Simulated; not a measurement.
All-electron atom: Es in [Rn] 5f11 7s2. Method: Dirac Kohn-Sham, LDA (Slater exchange, Perdew-Wang correlation), spin-unpolarised, spherical densities, point nucleus; open shells fill j = l - 1/2 first; computed with a radial shooting solver on a logarithmic mesh with Libxc functionals.

Normalised radial functions P(r) = r R(r) (large component), r in bohr:

```
   r/bohr * 6s1/2, o 6p3/2, + 5f5/2 (the largest magnitude, 1.01, reaches the edge; | marks zero, & curves that meet)
 0.002163                             &  *
 0.002979                             &   *
 0.004102                             &   *
 0.005649                             +o  *
  0.00778                             +o *
   0.0108                             +*o
  0.01487                            *+  o
  0.02048                         *   +   o
  0.02821                       *     +   o
  0.03884                        *    |+  o
  0.05349                            *|&
  0.07367                          o  |  + *
   0.1023                       o     |      +*
   0.1408                          o  |*         +
   0.1939                   *         |    o        +
   0.2671                     *       |       o   +
   0.3678                            o|+      *
   0.5065               + o           |              *
   0.7031   +                  o   *  |
   0.9683   +*                        |          o
    1.333  *      +                   |                      o
    1.836              *  +           |                    o
    2.529                       +*    |           o
    3.483                          + *|   o
    4.835                            +*o
    6.658                             &
    9.169                             &
    12.63                             &
```

6s1/2: eigenvalue -58.000 eV, 5 radial nodes at r = 0.0134, 0.0561, 0.145, 0.317, 0.676 bohr, <r> = 1.28 bohr, 90 % of the charge inside 1.82 bohr. 6p3/2: eigenvalue -21.638 eV, 4 radial nodes at r = 0.0568, 0.159, 0.360, 0.803 bohr, <r> = 1.72 bohr, 90 % of the charge inside 2.52 bohr. 5f5/2: eigenvalue -5.421 eV, 1 radial node at r = 0.374 bohr, <r> = 1.14 bohr, 90 % of the charge inside 1.86 bohr.

Cost: the run behind this needed 6.2 s on one thread (processor not recorded).
